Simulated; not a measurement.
One start relaxed at several levels (unnamed code in def2-TZVP; PBE unrestricted, r2SCAN unrestricted, B3LYP (VWN5) unrestricted, PBE0 unrestricted): Cl2Si, multiplicity 1.

```xyz
3

Cl    -1.7223    -0.4089     0.0044
Si     0.0393     0.8453    -0.0070
Cl     1.6830    -0.4364     0.0026
```
Charge 0, spin multiplicity 1.

Bonds are judged by distance (1.2 times the sum of covalent radii, 1.32 for bridging hydrogen, 1.5 where pieces are held stiffly; atoms across a flat four-ring of two O, N, S or halogen bridges, and doubly bridged s-block atoms, are not joined).

| level | first stationary point | lowering from it (kcal/mol) | final structure | point group | Cl–Si bonds (Å) | lowest mode (cm⁻¹) | rough cost (core-s, shared machine) |
|---|---|---|---|---|---|---|---|
| PBE | minimum | 0.0 | same bonds | C2v | 2.099 | 185 | 40 |
| r2SCAN | minimum | 0.0 | same bonds | C2v | 2.083 | 198 | 80 |
| B3LYP (VWN5) | minimum | 0.0 | same bonds | C2v | 2.096 | 191 | 40 |
| PBE0 | minimum | 0.0 | same bonds | C2v | 2.078 | 197 | 50 |

No other multiplicity that converged ends lower. At the end point <S²> = 0.00.
